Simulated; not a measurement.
Total energies of CdMe(CN) (C2H3CdN) from the program at PBE-D4/def2-TZVP, gas phase (1 Eh = 27.2114 eV = 2625.5 kJ/mol). The reference geometry is relaxed at PBE-D4/def2-SVP.

| atom | x (Å) | y (Å) | z (Å) |
| --- | --- | --- | --- |
| Cd1 | -0.2109 | -0.2518 | -0.5024 |
| C2 | 0.5263 | 0.6272 | 1.2561 |
| H3 | 0.7508 | 1.6980 | 1.0843 |
| H4 | 1.4542 | 0.1146 | 1.5765 |
| H5 | -0.2248 | 0.5452 | 2.0658 |
| C6 | -0.9418 | -1.1223 | -2.2467 |
| N7 | -1.3539 | -1.6109 | -3.2336 |

```
                 state   geometry  energy (Eh)
      charge 0 singlet  reference   -300.40477
      charge 1 doublet  reference   -300.02828
free Cd atom (singlet)          –   -167.78889
 free C atom (triplet)          –    -37.79597
 free H atom (doublet)          –     -0.49962
 free N atom (quartet)          –    -54.53214
```

In the def2 sets Cd takes a core potential; there is no spin–orbit coupling.

Task: Work out the vertical ionisation energy to the doublet.

Result: E(charge 1 doublet) − E(charge 0 singlet) = -300.02828 − (-300.40477) = 0.37649 Eh = 10.24 eV. For comparison, −ε of the highest occupied level is 7.29 eV at this level, 2.95 eV less.

Task: What is the binding energy per atom against free atoms?

Result: Atoms: 1 × (-167.78889) + 2 × (-37.79597) + 3 × (-0.49962) + 1 × (-54.53214) = -299.41183 Eh. Binding: -299.41183 − (-300.40477) = 0.99294 Eh = 27.02 eV, or 3.86 eV for each of 7 atoms (no zero-point energy, no counterpoise term).

Of two timed runs behind this (PBE-D4/def2-TZVP single point; inputs of 7 atoms), the shorter took 0.95 s of wall time and the longer 2 s, on 4 threads of Arm Neoverse V2. Launch command: `dft run in.yaml --threads 4 --pin off --events-out ev --progress --plain --max-ram 3916MiB`. The hosts were shared with other jobs. The program was a development build.
